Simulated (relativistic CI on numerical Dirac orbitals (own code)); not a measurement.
**Electric-dipole transitions in Hs³³⁺**

Calculated at this level of theory: Dirac-Coulomb-Breit CI, KLI orbitals optimised for each configuration, QED by a radiative potential, unscaled Slater integrals (own radial code, finite nucleus).

CI space (outside the closed core [Kr] 4d10 4f14): 5s2 5p6 5d7, 5s2 5p6 5d6 5f, 5s2 5p5 5d8, 5s2 5p4 5d9, 5s2 5p6 5d6 6s, 5s2 5p6 5d6 5g, 5s 5p6 5d8, 5s2 5p6 5d5 5f 6s, 5s2 5p6 5d6 6p, 5s2 5p6 5d5 6s2, 5p6 5d9, 5s2 5p6 5d6 6d, 5s2 5p6 5d5 6p2, 5s 5p5 5d9, 5s2 5p6 5d6 7s, 5s 5p6 5d7 6s. Levels of other configurations are missing.

```tsv
λ vac (Å)	Lower	Upper	A (s⁻¹)	log gf	S velocity/length
59.819	5s2 5p6 5d7 4F_9/2 [5]	5s2 5p6 5d6 5f 4F°_9/2 [179]	2.20e+11	0.07	0.66
60.028	5s2 5p6 5d7 4P_5/2 [7]	5s2 5p6 5d6 5f 4D°_7/2 [183]	4.03e+11	0.24	0.63
60.178	5s2 5p6 5d7 2F_7/2 [10]	5s2 5p6 5d6 5f 4H°_7/2 [192]	2.03e+11	-0.05	0.64
60.198	5s2 5p6 5d7 4F_7/2 [4]	5s2 5p6 5d6 5f 2F°_7/2 [167]	1.90e+11	-0.08	0.64
60.423	5s2 5p6 5d7 2F_5/2 [11]	5s2 5p6 5d6 5f 4H°_7/2 [192]	1.97e+11	-0.06	0.63
60.425	5s2 5p6 5d7 4F_7/2 [4]	5s2 5p6 5d6 5f 2H°_9/2 [163]	1.24e+11	-0.17	0.63
60.643	5s2 5p6 5d7 2H_11/2 [9]	5s2 5p6 5d6 5f 2I°_11/2 [181]	3.71e+11	0.39	0.64
60.655	5s2 5p6 5d7 2F_7/2 [10]	5s2 5p6 5d6 5f 2G°_9/2 [189]	1.64e+11	-0.04	0.62
60.656	5s2 5p6 5d7 2H_11/2 [9]	5s2 5p6 5d6 5f 4F°_9/2 [179]	2.94e+11	0.21	0.60
60.792	5s2 5p6 5d7 4P_5/2 [7]	5s2 5p6 5d6 5f 4P°_5/2 [171]	2.90e+11	-0.02	0.62
60.889	5s2 5p6 5d7 4F_9/2 [5]	5s2 5p6 5d6 5f 2F°_7/2 [167]	2.66e+11	0.07	0.60
60.913	5s2 5p6 5d7 4F_7/2 [4]	5s2 5p6 5d6 5f 4H°_9/2 [157]	1.73e+11	-0.02	0.64
60.928	5s2 5p6 5d7 2F_7/2 [10]	5s2 5p6 5d6 5f 2H°_9/2 [185]	1.36e+11	-0.12	0.61
60.936	5s2 5p6 5d7 4P_3/2 [6]	5s2 5p6 5d6 5f 4G°_5/2 [168]	2.50e+11	-0.08	0.63
61.132	5s2 5p6 5d7 4F_9/2 [5]	5s2 5p6 5d6 5f 4H°_11/2 [162]	2.78e+11	0.27	0.63
61.184	5s2 5p6 5d7 2F_7/2 [10]	5s2 5p6 5d6 5f 4H°_7/2 [178]	1.75e+11	-0.11	0.58
61.291	5s2 5p6 5d7 2H_11/2 [9]	5s2 5p6 5d6 5f 2K°_13/2 [172]	3.22e+11	0.41	0.62
61.301	5s2 5p6 5d7 4F_9/2 [1]	5s2 5p6 5d6 5f 4G°_11/2 [48]	3.42e+11	0.36	0.63
61.342	5s2 5p6 5d7 2D_5/2 [3]	5s2 5p6 5d6 5f 4F°_7/2 [54]	3.09e+11	0.14	0.63
61.356	5s2 5p6 5d7 4F_7/2 [4]	5s2 5p6 5d6 5f 2D°_5/2 [151]	2.25e+11	-0.12	0.58
61.472	5s2 5p6 5d7 4F_7/2 [4]	5s2 5p6 5d6 5f 2F°_7/2 [149]	1.59e+11	-0.14	0.63
61.559	5s2 5p6 5d7 2D_5/2 [3]	5s2 5p6 5d6 5f 2F°_5/2 [53]	2.23e+11	-0.12	0.64
61.621	5s2 5p6 5d7 4F_9/2 [5]	5s2 5p6 5d6 5f 4H°_9/2 [157]	9.91e+10	-0.25	0.62
61.747	5s2 5p6 5d7 2P_3/2 [2]	5s2 5p6 5d6 5f 2F°_5/2 [50]	2.00e+11	-0.16	0.62
61.986	5s2 5p6 5d7 2D_5/2 [3]	5s2 5p6 5d6 5f 2D°_3/2 [51]	2.06e+11	-0.32	0.64
62.024	5s2 5p6 5d7 4F_9/2 [1]	5s2 5p6 5d6 5f 4F°_9/2 [46]	2.97e+11	0.23	0.61
62.193	5s2 5p6 5d7 4F_9/2 [5]	5s2 5p6 5d6 5f 2F°_7/2 [149]	1.38e+11	-0.19	0.55
62.390	5s2 5p6 5d7 2P_3/2 [2]	5s2 5p6 5d6 5f 4D°_3/2 [47]	1.77e+11	-0.38	0.72
63.002	5s2 5p6 5d7 4F_9/2 [1]	5s2 5p6 5d6 5f 4F°_7/2 [43]	2.40e+11	0.06	0.57
64.525	5s2 5p6 5d7 4F_9/2 [1]	5s2 5p6 5d6 5f 4F°_7/2 [36]	7.89e+10	-0.40	0.58
```

Terms are leading LS components. Brackets give the number of a level in order of energy, since labels repeat. The list gives strong lines, with weight on those to low levels, among the lowest 200 of 2889 levels, so that lines to higher ones, which can be the strongest, are missing. Levels whose partners in the same complex of configurations lie outside the list can be far off, and so can their lines. Rates are taken at the computed energies, electric ones in the length gauge. A velocity-to-length ratio far from 1 marks an uncertain rate.

At this charge energies of transitions that change n are usually good to better than 1 %, and those within a shell (Δn = 0) to a few per cent. Terms inside the open d or f shell come out 10 to 20 % too wide with unscaled integrals.

LS names give the leading component of a level, which can be under half, so a name can repeat, a term be missing and a line seem to break the LS rules.

The run behind this took 2.2 s (wall time) on one thread (processor not recorded).
